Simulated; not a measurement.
# Reading a saddle point

A first-order saddle point of CH₅BF₂O, closed shell, PBE0-D4/def2-TZVP, with one imaginary mode of 1388i cm⁻¹:

```json
{"atom": "B1", "x (Å)": "-0.3606", "y (Å)": "-0.0784", "z (Å)": "-0.7180"}
{"atom": "O2", "x (Å)": "0.7683", "y (Å)": "0.9398", "z (Å)": "-0.9992"}
{"atom": "F3", "x (Å)": "-0.2513", "y (Å)": "-1.1781", "z (Å)": "-1.4818"}
{"atom": "F4", "x (Å)": "-1.5661", "y (Å)": "0.5480", "z (Å)": "-0.7141"}
{"atom": "H5", "x (Å)": "0.6820", "y (Å)": "0.4830", "z (Å)": "0.1427"}
{"atom": "C6", "x (Å)": "0.1042", "y (Å)": "-0.5018", "z (Å)": "0.9537"}
{"atom": "H7", "x (Å)": "0.3957", "y (Å)": "1.8245", "z (Å)": "-1.0910"}
{"atom": "H8", "x (Å)": "0.1618", "y (Å)": "0.2148", "z (Å)": "1.7807"}
{"atom": "H9", "x (Å)": "0.9110", "y (Å)": "-1.2299", "z (Å)": "1.0284"}
{"atom": "H10", "x (Å)": "-0.8450", "y (Å)": "-1.0217", "z (Å)": "1.0986"}
```

Basis: def2-TZVPP and def2-QZVPP; cores frozen in the correlated methods. Extrapolation: Hartree–Fock as exp(−7.88 √X), correlation as X^−2.97.

Question: Which contacts change along the imaginary mode, and what lies on either side? (Judge from chemistry; the calculation decides.)

Answer: Computed: The step is BHOF₂ ([OH][B]([F])[F]) + CH₄ → CH₃BF₂ ([CH3][B]([F])[F]) + H₂O, with the molecules in contact on both sides. Shortening one way: B1–C6, O2–H5; lengthening the same way: B1–O2, H5–C6.
| pair | one side (Å) | saddle (Å) | other side (Å) |
| --- | --- | --- | --- |
| B1–C6 | 3.35 | 1.79 | 1.56 |
| O2–H5 | 3.09 | 1.23 | 0.96 |
| B1–O2 | 1.35 | 1.55 | 2.07 |
| H5–C6 | 1.09 | 1.40 | 3.41 |

Question: Which side is lower, and how far does the saddle lie above each? (An estimate is asked for; the value comes from the calculation.)

Answer: Computed: The side with B1–O2, H5–C6 short is lower by 1.046 eV; the saddle lies 2.561 eV above it and 1.515 eV above the other (CCSD(T) at an estimated basis limit (MP2 extrapolated from triple and quadruple zeta, plus CCSD(T) − MP2 in triple zeta); electronic energies).

T1 diagnostic: at most 0.012.

Labels in which every atom is bracketed show which atoms are joined, not bond orders.

For scale, one of the runs: CCSD(T)/def2-TZVPP, 225 basis functions, launched by `dft run in.yaml --threads 4 --pin off --events-out ev --progress --plain --max-ram 9574MiB`. Time: 2.1 min of wall clock on 4 CPU threads of an Arm Neoverse V1; the host was shared. Peak host memory: 4.1 GiB.
